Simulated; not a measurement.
Species: neutral cerium. Configuration: [Kr] 4d10 4f1 5s2 5p5.5 5d1 6s2 6p0.5 (fractional occupations, a model configuration). All-electron calculation, scalar-relativistic Kohn-Sham, LDA (Slater exchange, Perdew-Wang correlation), spin-polarised, spherical densities, finite nucleus; open shells are filled with parallel spins first (spin-orbit coupling, left out, can overturn this in heavy ions); Fermi nuclear charge, rms radius 4.8771 fm. Program: a radial shooting solver on a logarithmic mesh with Libxc functionals.

Normalised radial functions P(r) = r R(r), r in bohr:

r,4f up,6s up,6s down
0.004202,0.0000,0.0365,0.0351
0.006736,0.0000,0.0469,0.0451
0.0108,0.0000,0.0528,0.0508
0.01731,0.0001,0.0444,0.0428
0.02776,0.0006,0.0096,0.0092
0.0445,0.0033,-0.0497,-0.0478
0.07135,0.0152,-0.0847,-0.0815
0.1144,0.0607,-0.0128,-0.0123
0.1834,0.1955,0.1153,0.1110
0.294,0.4770,0.0331,0.0319
0.4713,0.8246,-0.1771,-0.1704
0.7556,0.9559,0.0266,0.0255
1.211,0.7461,0.2861,0.2756
1.942,0.3936,-0.0983,-0.0910
3.114,0.1326,-0.5509,-0.5345
4.992,0.0254,-0.4317,-0.4406
8.003,0.0020,-0.1149,-0.1289
12.83,0.0000,-0.0080,-0.0105

4f up: eigenvalue -8.695 eV, 0 radial nodes, <r> = 1.08 bohr, 90 % of the charge inside 1.85 bohr. 6s up: eigenvalue -4.856 eV, 5 radial nodes at r = 0.0303, 0.120, 0.314, 0.732, 1.79 bohr, <r> = 4.06 bohr, 90 % of the charge inside 5.93 bohr. 6s down: eigenvalue -4.321 eV, 5 radial nodes at r = 0.0303, 0.120, 0.314, 0.732, 1.80 bohr, <r> = 4.17 bohr, 90 % of the charge inside 6.11 bohr.

The calculation behind this needed 0.31 s on one thread (processor not recorded).
